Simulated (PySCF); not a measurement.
Ligands exchanged one at a time, Sn Cl-OCH3. Gas-phase values, no solvent. One relaxed conformer stands for each flexible species; it need not be the lowest. Strings in code marks are SMILES.

The four lowest singlet excitations (Tamm–Dancoff). All values below come from TPSSh-D3(BJ)/def2-TZVP // PBE0-D3(BJ)/def2-SVP in PySCF. Excitations are Tamm–Dancoff values on a coarser integration grid. The basis has no diffuse functions, so Rydberg states are missing or too high.

```json
[
 {"state": "S1", "energy (eV)": "4.09", "wavelength (nm)": "303", "oscillator strength": "0.007"},
 {"state": "S2", "energy (eV)": "4.19", "wavelength (nm)": "296", "oscillator strength": "0.011"},
 {"state": "S3", "energy (eV)": "5.03", "wavelength (nm)": "247", "oscillator strength": "0.121"},
 {"state": "S4", "energy (eV)": "5.21", "wavelength (nm)": "238", "oscillator strength": "0.028"}
]
```

Question: Say which member gives these states.
A) `C[O][Sn]([O]C)([O]C)[O]C`
B) `C[O][Sn]([Cl])([Cl])[Cl]`
C) `C[O][Sn]([Cl])([Cl])[O]C` (C–O–Sn–Cl torsion 65°, Cl–Sn–O–C torsion -168°)
D) `C[O][Sn]([Cl])([O]C)[O]C`

Answer: C, `C[O][Sn]([Cl])([Cl])[O]C` (C–O–Sn–Cl torsion 65°, Cl–Sn–O–C torsion -168°)
